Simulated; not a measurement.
Cn0.5+, 111.5 electrons, occupied as [Hg] 5f14 6p(1/2: 2, 3/2: 3.5) 6d10 7s2 (fractional occupations, a model configuration). All-electron calculation, Dirac Kohn-Sham, PBE, spin-unpolarised, spherical densities, finite nucleus; Fermi nuclear charge, rms radius 6.07 fm (estimated from 0.836 A^(1/3) + 0.57 fm). Program: a radial shooting solver on a logarithmic mesh with Libxc functionals.

Unscreened Slater integrals over Kohn-Sham orbitals (cm^-1). Large and small components are both included.

integral,value
"F0(6d5/2,6d5/2)",112890
"F2(6d5/2,6d5/2)",59317
"F4(6d5/2,6d5/2)",39492
"F0(6d5/2,7s1/2)",93528
"G2(6d5/2,7s1/2)",34573
"F0(6d5/2,6d3/2)",117240
"F2(6d5/2,6d3/2)",61525
"G2(6d5/2,6d3/2)",61151
"G4(6d5/2,6d3/2)",40832
"F0(6d5/2,6p3/2)",130200
"F2(6d5/2,6p3/2)",63944
"G1(6d5/2,6p3/2)",73287
"G3(6d5/2,6p3/2)",45965
"F0(7s1/2,7s1/2)",83450
"F0(7s1/2,6d3/2)",95633
"G2(7s1/2,6d3/2)",30540
"F0(7s1/2,6p3/2)",101180
"G1(7s1/2,6p3/2)",14692
"F0(6d3/2,6d3/2)",122170
"F2(6d3/2,6d3/2)",64597
"F0(6d3/2,6p3/2)",137290
"F2(6d3/2,6p3/2)",70065
"G1(6d3/2,6p3/2)",84502
"G3(6d3/2,6p3/2)",52942
"F0(6p3/2,6p3/2)",160860
"F2(6p3/2,6p3/2)",88078

Cost: the calculation behind this needed 0.19 s on one thread (processor not recorded).
